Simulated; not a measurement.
The manganese ion Mn3+, configuration [Ne] 3s2 3p5 3d4 4f1 (not the ground configuration). All-electron calculation, scalar-relativistic Kohn-Sham, LDA (Slater exchange, Perdew-Wang correlation), spin-unpolarised, spherical densities, finite nucleus; Fermi nuclear charge, rms radius 3.7057 fm. Program: a radial shooting solver on a logarithmic mesh with Libxc functionals.

Unscreened Slater integrals over Kohn-Sham orbitals (cm^-1). Empty in this configuration: 4s.

| integral | value |
|---|---|
| F0(4f,4f) | 46509 |
| F2(4f,4f) | 25263 |
| F4(4f,4f) | 16684 |
| F6(4f,4f) | 12279 |
| F0(4f,3d) | 58900 |
| F2(4f,3d) | 7242.1 |
| F4(4f,3d) | 2457.1 |
| G1(4f,3d) | 2955.3 |
| G3(4f,3d) | 1687.7 |
| G5(4f,3d) | 1154.2 |
| F0(4f,3p) | 58998 |
| F2(4f,3p) | 5973.9 |
| G2(4f,3p) | 1177.4 |
| G4(4f,3p) | 759.11 |
| F0(4f,3s) | 59021 |
| G3(4f,3s) | 720.24 |
| F0(4f,4s) | 56659 |
| G3(4f,4s) | 12509 |
| F0(3d,3d) | 208080 |
| F2(3d,3d) | 99168 |
| F4(3d,3d) | 62291 |
| F0(3d,3p) | 216660 |
| F2(3d,3p) | 104460 |
| G1(3d,3p) | 128710 |
| G3(3d,3p) | 78967 |
| F0(3d,3s) | 220860 |
| G2(3d,3s) | 98730 |
| F0(3d,4s) | 112170 |
| G2(3d,4s) | 13197 |
| F0(3p,3p) | 227640 |
| F2(3p,3p) | 114410 |
| F0(3p,3s) | 232080 |
| G1(3p,3s) | 154110 |
| F0(3p,4s) | 113760 |
| G1(3p,4s) | 9333.3 |
| F0(3s,3s) | 236940 |
| F0(3s,4s) | 114330 |
| G0(3s,4s) | 6798.7 |
| F0(4s,4s) | 89964 |

Derived for the open shells (J is the average intra-shell exchange parameter used in DFT+U). 3p: J = F2/5 = 22880 cm^-1. 3d: Racah B = F2/49 - 5 F4/441 = 1318 cm^-1, C = 35 F4/441 = 4944 cm^-1, C/B = 3.75, F4/F2 = 0.628, J = (F2 + F4)/14 = 11530 cm^-1. 4f: F4/F2 = 0.660, F6/F2 = 0.486, J = (286 F2 + 195 F4 + 250 F6)/6435 = 2105 cm^-1.

Timing: the run behind this took 0.09 s on one thread (processor not recorded).
